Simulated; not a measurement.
Pt(dmpm)(CO)2 (C7H14O2P2Pt), relaxed as a singlet with RKS PBE-D4/def2-SVP, starting from the GFN2-xTB geometry. Force threshold 0.03 eV/Å.

In the def2 sets Pt takes a core potential; there is no spin–orbit coupling.

Start:

Cartesian coordinates in Å:
```
Pt -0.227 -0.939 -2.010
P -1.446 -0.274 0.150
C -1.538 -1.361 1.630
C -2.880 0.825 0.498
C -0.034 0.839 0.611
P 1.397 0.254 -0.418
C 2.402 -0.629 0.842
C 2.380 1.803 -0.554
H -2.410 -2.006 1.532
H -0.651 -1.991 1.672
H -1.621 -0.772 2.542
H -2.904 1.623 -0.242
H -3.799 0.247 0.410
H -2.811 1.250 1.499
H 0.178 0.852 1.684
H -0.288 1.850 0.278
H 1.873 -1.522 1.168
H 2.610 0.015 1.697
H 3.340 -0.936 0.382
H 3.339 1.575 -1.016
H 2.545 2.246 0.428
H 1.849 2.506 -1.193
C -0.727 0.310 -3.357
O -1.029 0.984 -4.238
C 0.129 -2.809 -1.959
O 0.324 -3.939 -2.036
```

(1) Estimate the energy that the relaxation releases and the steps that it takes.

(2) Does the start keep its bonding and symmetry?

(3) Predict the relaxed structure.

## Answers

(1) 7.3 kcal/mol, in 7 steps; 51 s on 6 threads of Intel Xeon on a shared host. No frequencies were taken in this run, so the end may be a saddle point.

(2) By distances, no bond broke or formed. The bond that changes most is Pt1–P2, from 2.57 to 2.46 Å (atoms count from 1). Point group Cs at the start, Cs at the end, both within 0.05 Å.

(3) 
```xyz
26

Pt   -0.212   -0.823   -1.825
P    -1.389   -0.181    0.243
C    -1.532   -1.392    1.633
C    -2.943    0.802    0.444
C    -0.020    0.968    0.803
P     1.349    0.328   -0.304
C     2.409   -0.659    0.846
C     2.422    1.800   -0.629
H    -2.336   -2.116    1.393
H    -0.585   -1.959    1.716
H    -1.759   -0.900    2.602
H    -2.929    1.644   -0.275
H    -3.807    0.155    0.194
H    -3.065    1.190    1.476
H     0.192    1.006    1.894
H    -0.279    1.990    0.456
H     1.821   -1.512    1.236
H     2.795   -0.053    1.691
H     3.263   -1.075    0.274
H     3.297    1.475   -1.227
H     2.777    2.277    0.308
H     1.851    2.533   -1.231
C    -0.712    0.223   -3.356
O    -1.015    0.845   -4.295
C     0.110   -2.711   -1.973
O     0.298   -3.855   -2.094
```
Bond lengths: 6 × C–P 1.85 to 1.87 Å; 2 × C–O 1.17 Å; 2 × P–Pt 2.46 Å; 2 × C–Pt 1.92 Å; 14 × C–H 1.11 Å.
